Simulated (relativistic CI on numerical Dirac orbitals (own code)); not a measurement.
What each ingredient does to the levels of Fr LXXVIII

Base calculation: Dirac-Coulomb-Breit CI, orbitals from a KLI potential per configuration, a model potential for QED, unscaled Slater integrals.

Configurations in the expansion (outside the closed core 1s2): 2s2.2p6, 2s2.2p5.3s, 2s2.2p5.3p, 2s2.2p5.3d, 2s.2p6.3s, 2s.2p6.3p, 2s.2p6.3d, 2s2.2p5.4s, 2s2.2p5.4p, 2s2.2p5.4d, 2s2.2p5.4f, 2s2.2p4.3s2, 2s2.2p4.3s.3p, 2s2.2p4.3s.3d, 2s2.2p4.3p2, 2s.2p6.4s. Levels of other configurations are missing.

Variants: (1) valence Slater integrals scaled by 0.9; (2) one mean potential for all configurations. Shifts of the energy above 2s2.2p6 1S_0, in eV, for the lowest level and the first level of each name with at least 55 % of one term (blank where a level changes its place among those of its configuration and J or its character, or is not in the variant):

| Level | Base | Δ(1) | Δ(2) |
| --- | --- | --- | --- |
| 2s2.2p6 1S_0 | 0.0 | 0.0 | 0.0 |
| 2s2.2p5.3s 3P°_2 | 11526.5 | +0.3 | -2.8 |
| 2s2.2p5.3s 1P°_1 | 11537.3 | -0.7 | -2.8 |
| 2s2.2p5.3p 3D_3 | 12547.9 | +0.5 | -2.6 |
| 2s2.2p5.3p 1P_1 | 12548.8 | +0.6 | -2.6 |
| 2s2.2p5.3p 3P_2 | 12564.7 | -0.8 | -2.6 |
| 2s2.2p5.3p 1S_0 | 12637.4 | -7.7 | -1.5 |
| 2s2.2p5.3d 3P°_0 | 12744.2 | +2.1 | -3.2 |
| 2s2.2p5.3d 3P°_1 | 12756.2 | +0.6 | -3.2 |
| 2s2.2p5.3d 3F°_4 | 12933.5 | +1.1 | -3.2 |
| 2s2.2p5.3d 3D°_3 | 12955.2 | -0.8 | -3.2 |
| 2s2.2p5.3d 1P°_1 | 12989.3 | -4.6 | -3.1 |
| 2s2.2p5.3s 3P°_0 | 14501.0 | +0.6 | -2.4 |
| 2s2.2p5.3s 3P°_1 | 14504.4 | 0.0 | -2.4 |

At this charge energies of transitions that change n are usually good to better than 1 %, and those within a shell (Δn = 0) to a few per cent.

Ionisation energy from the two ground configurations alone: base 22326 eV. The NIST ASD value (theoretical) is 22330 eV.

LS names give the leading component of a level, which can be under half, so a name can repeat, a term be missing and a line seem to break the LS rules.

Cost: 3 timed runs behind this took 0.35 to 0.47 s of wall time each, on one thread (processor not recorded).
